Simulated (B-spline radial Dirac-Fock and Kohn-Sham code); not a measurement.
## X-ray scattering factor of Pa⁸⁰⁺

System: protactinium as Pa⁸⁰⁺, configuration [Ne] 3s1.

Calculated with a B-spline atomic structure program, using configuration-average Dirac-Fock orbitals. f₀ is the Fourier transform of the spherical electron density, S the Waller-Hartree incoherent function, and s = sin θ/λ.

```tsv
s (Å⁻¹)	f₀	S
0	11.000	0.000
0.1	10.996	0.006
0.11	10.995	0.007
0.13	10.994	0.010
0.16	10.990	0.014
0.18	10.988	0.018
0.22	10.982	0.027
0.26	10.975	0.038
0.3	10.967	0.050
0.35	10.955	0.068
0.41	10.938	0.093
0.49	10.911	0.132
0.57	10.880	0.178
0.67	10.836	0.243
0.79	10.773	0.332
0.93	10.688	0.451
1.09	10.577	0.602
1.29	10.418	0.810
1.51	10.221	1.057
1.78	9.951	1.375
2.09	9.612	1.747
2.46	9.180	2.187
2.89	8.659	2.686
```

f₀ starts at the number of electrons, 11. The sum of ⟨r²⟩ over the electrons is 0.05056 bohr².
